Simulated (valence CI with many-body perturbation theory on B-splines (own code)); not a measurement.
**Pa85+: calculated level list**

Method: configuration interaction combined with many-body perturbation theory (CI+MBPT): four valence electrons over a frozen Dirac-Fock core [He], radial functions for each j: 11 s, 11 p, 10 d, 8 f, 5 g, 2 h, with the one-electron correlation potential Σ1 (screened to all orders), the two-electron term Σ2, the three-electron term Σ3, Breit, model QED; selected single and double excitations, second order for the rest, scaled by the run's own slope (own B-spline code, finite nucleus).

No measured spectrum was set against this ion. As an estimate, large intervals hold to a few tenths of a per cent, small ones and those within an open d or f shell to about a per cent. Among the levels kept, up to 960 cm⁻¹ of a level comes from second order outside the variational space, and about a tenth of that is noise between levels of different J, which matters for small intervals.

Levels 1 to 45 of 160, with energies above the lowest level, (2s^2 2p1/2^2) J=0. "Leading %" is the weight of the configuration and term that name the level; weights of strongly mixed levels are sums over their largest components and can fall short. In the jj column 3d3/2^4 stands for four electrons in 3d with j = 3/2. Lifetimes count E1, E2, E3, M1 and M2 decay at the calculated energies, and are blank where another channel may lead or the interval is too uncertain; long ones can be off by a factor of two.

| No. | Configuration | Term | J | E (× 10³ cm⁻¹) | Leading % | Leading jj | Second component | Lifetime |
| --- | --- | --- | --- | --- | --- | --- | --- | --- |
| 1 | 2s2 2p2 | 3P | 0 | 0.00 | 67 | 2s^2 2p1/2^2 (100 %) | 33 % 2s2 2p2 1S |  |
| 2 | 2s2 2p2 | 3P | 1 | 30483 | 100 | 2s^2 2p1/2 2p3/2 (100 %) |  | 3.21 ps |
| 3 | 2s2 2p2 | 1D | 2 | 30618 | 66 | 2s^2 2p1/2 2p3/2 (100 %) | 34 % 2s2 2p2 3P | 241 ps |
| 4 | 2s 2p3 | 3P° | 2 | 33977 | 49 | 2s 2p1/2^2 2p3/2 (100 %) | 24 % 2s 2p3 5S° | 17.0 ps |
| 5 | 2s 2p3 | 1P° | 1 | 34926 | 32 | 2s 2p1/2^2 2p3/2 (100 %) | 29 % 2s 2p3 3D° | 9.33 fs |
| 6 | 2s2 2p2 | 3P | 2 | 61480 | 66 | 2s^2 2p3/2^2 (99 %) | 34 % 2s2 2p2 1D | 910 fs |
| 7 | 2s2 2p2 | 1S | 0 | 62174 | 67 | 2s^2 2p3/2^2 (99 %) | 32 % 2s2 2p2 3P | 861 fs |
| 8 | 2s 2p3 | 5S° | 2 | 64189 | 51 | 2s 2p1/2 2p3/2^2 (100 %) | 46 % 2s 2p3 3D° | 38.1 fs |
| 9 | 2s 2p3 | 3D° | 3 | 64563 | 100 | 2s 2p1/2 2p3/2^2 (100 %) |  | 40.3 fs |
| 10 | 2s 2p3 | 3P° | 0 | 65336 | 100 | 2s 2p1/2 2p3/2^2 (100 %) |  | 12.1 fs |
| 11 | 2s 2p3 | 3S° | 1 | 65575 | 54 | 2s 2p1/2 2p3/2^2 (100 %) | 44 % 2s 2p3 3D° | 6.10 fs |
| 12 | 2s 2p3 | 1D° | 2 | 65616 | 74 | 2s 2p1/2 2p3/2^2 (100 %) | 21 % 2s 2p3 3D° | 6.21 fs |
| 13 | 2s 2p3 | 3P° | 1 | 65672 | 65 | 2s 2p1/2 2p3/2^2 (100 %) | 33 % 2s 2p3 1P° | 11.4 fs |
| 14 | 2p4 | 3P | 2 | 69309 | 67 | 2p1/2^2 2p3/2^2 (99 %) | 32 % 2p4 1D | 6.38 fs |
| 15 | 2p4 | 1S | 0 | 70018 | 65 | 2p1/2^2 2p3/2^2 (99 %) | 34 % 2p4 3P | 6.02 fs |
| 16 | 2s 2p3 | 3P° | 2 | 95839 | 50 | 2s 2p3/2^3 (100 %) | 20 % 2s 2p3 5S° | 12.5 fs |
| 17 | 2s 2p3 | 1P° | 1 | 96780 | 35 | 2s 2p3/2^3 (100 %) | 26 % 2s 2p3 3D° | 5.14 fs |
| 18 | 2p4 | 3P | 1 | 100040 | 100 | 2p1/2 2p3/2^3 (100 %) |  | 4.13 fs |
| 19 | 2p4 | 1D | 2 | 100170 | 67 | 2p1/2 2p3/2^3 (100 %) | 33 % 2p4 3P | 4.20 fs |
| 20 | 2p4 | 3P | 0 | 131400 | 66 | 2p3/2^4 (100 %) | 34 % 2p4 1S | 3.11 fs |
| 21 | 2s2 2p 3s | 3P° | 0 | 139010 | 100 | 2s^2 2p1/2 3s (100 %) |  | 1.44 fs |
| 22 | 2s2 2p 3s | 3P° | 1 | 139040 | 67 | 2s^2 2p1/2 3s (100 %) | 33 % 2s2 2p 3s 1P° | 1.23 fs |
| 23 | 2s2 2p 3p | 3D | 1 | 140010 | 74 | 2s^2 2p1/2 3p1/2 (100 %) | 22 % 2s2 2p 3p 1P | 87.2 fs |
| 24 | 2s2 2p 3p | 3P | 0 | 140590 | 67 | 2s^2 2p1/2 3p1/2 (99 %) | 33 % 2s2 2p 3p 1S | 51.4 fs |
| 25 | 2s 2p2 3s | 5P | 1 | 142280 | 39 | 2s 2p1/2^2 3s (100 %) | 32 % 2s 2p2 3s 3S | 1.44 fs |
| 26 | 2s 2p2 3s | 3P | 0 | 142720 | 67 | 2s 2p1/2^2 3s (99 %) | 32 % 2s 2p2 3s 1S | 1.52 fs |
| 27 | 2s 2p2 3p | 3P° | 1 | 143370 | 33 | 2s 2p1/2^2 3p1/2 (100 %) | 20 % 2s 2p2 3p 5D° | 748 as |
| 28 | 2s 2p2 3p | 3P° | 0 | 143390 | 54 | 2s 2p1/2^2 3p1/2 (100 %) | 39 % 2s 2p2 3p 5D° | 67.5 fs |
| 29 | 2s2 2p 3p | 3D | 2 | 149270 | 51 | 2s^2 2p1/2 3p3/2 (100 %) | 33 % 2s2 2p 3p 1D | 40.7 fs |
| 30 | 2s2 2p 3p | 3P | 1 | 149280 | 49 | 2s^2 2p1/2 3p3/2 (100 %) | 30 % 2s2 2p 3p 3S | 51.0 fs |
| 31 | 2s2 2p 3d | 3F° | 2 | 149940 | 75 | 2s^2 2p1/2 3d3/2 (100 %) | 20 % 2s2 2p 3d 1D° | 1.59 fs |
| 32 | 2s2 2p 3d | 3D° | 1 | 150170 | 50 | 2s^2 2p1/2 3d3/2 (100 %) | 33 % 2s2 2p 3d 1P° | 179 as |
| 33 | 2s2 2p 3d | 3P° | 2 | 152220 | 42 | 2s^2 2p1/2 3d5/2 (88 %) | 31 % 2s2 2p 3d 3D° | 310 as |
| 34 | 2s2 2p 3d | 3F° | 3 | 152280 | 45 | 2s^2 2p1/2 3d5/2 (100 %) | 33 % 2s2 2p 3d 1F° | 277 as |
| 35 | 2s 2p2 3p | 3P° | 2 | 152590 | 34 | 2s 2p1/2^2 3p3/2 (88 %) | 16 % 2s 2p2 3p 5P° | 2.11 fs |
| 36 | 2s 2p2 3p | 3D° | 1 | 152620 | 29 | 2s 2p1/2^2 3p3/2 (100 %) | 22 % 2s 2p2 3p 1P° | 935 as |
| 37 | 2s 2p2 3d | 3D | 1 | 153230 | 48 | 2s 2p1/2^2 3d3/2 (100 %) | 33 % 2s 2p2 3d 5F | 1.69 fs |
| 38 | 2s 2p2 3d | 3D | 2 | 153270 | 30 | 2s 2p1/2^2 3d3/2 (100 %) | 15 % 2s 2p2 3d 3F | 1.48 fs |
| 39 | 2s 2p2 3d | 3D | 3 | 155480 | 40 | 2s 2p1/2^2 3d5/2 (100 %) | 16 % 2s 2p2 3d 5D | 278 as |
| 40 | 2s 2p2 3d | 3D | 2 | 155650 | 26 | 2s 2p1/2^2 3d5/2 (100 %) | 24 % 2s 2p2 3d 3F | 279 as |
| 41 | 2s2 2p 3s | 3P° | 2 | 170170 | 99 | 2s^2 2p3/2 3s (99 %) |  | 1.95 fs |
| 42 | 2s2 2p 3s | 1P° | 1 | 170270 | 66 | 2s^2 2p3/2 3s (99 %) | 33 % 2s2 2p 3s 3P° | 1.01 fs |
| 43 | 2s2 2p 3p | 3P | 1 | 171390 | 50 | 2s^2 2p3/2 3p1/2 (98 %) | 28 % 2s2 2p 3p 3S | 42.7 fs |
| 44 | 2s2 2p 3p | 3D | 2 | 171400 | 48 | 2s^2 2p3/2 3p1/2 (98 %) | 33 % 2s2 2p 3p 1D | 46.4 fs |
| 45 | 2s 2p2 3s | 5P | 2 | 172500 | 83 | 2s 2p1/2 2p3/2 3s (99 %) | 8 % 2s 2p2 3s 3P | 2.32 fs |

The ionisation energy to 2s2 2p 2P°_1/2 of the next ion comes out as 30231 eV (NIST: 30230 ± 220 eV (theoretical)). All 160 levels together are meant to be complete up to 201940 × 10³ cm⁻¹.

Timing: the run behind this needed 95 s of wall time on one thread of Arm Neoverse V1. The host was shared, so the time is rough.
